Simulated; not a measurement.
Values are calculated unless marked as measured or tabulated.
Species: He+. Configuration: 1s0.75 2p0.25 (fractional occupations, a model configuration). Code: a radial shooting solver on a logarithmic mesh with Libxc functionals. Model: non-relativistic Kohn-Sham, r2SCAN, spin-polarised, spherical densities, point nucleus; open shells are filled with parallel spins first; meta-GGA in the generalised Kohn-Sham scheme.

X-ray form factor f0, the Fourier transform of the density (f0(0) = 1):

| sin(theta)/lambda (1/angstrom) | f0 (electrons) |
|---|---|
| 0.05 | 0.938 |
| 0.1 | 0.813 |
| 0.15 | 0.703 |
| 0.2 | 0.620 |
| 0.25 | 0.551 |
| 0.3 | 0.486 |
| 0.4 | 0.368 |
| 0.5 | 0.270 |
| 0.6 | 0.196 |
| 0.8 | 0.103 |
| 1 | 0.056 |
| 1.25 | 0.028 |
| 1.5 | 0.015 |
| 2 | 0.006 |

Cost: the calculation behind this needed 0.03 s on one thread (processor not recorded).
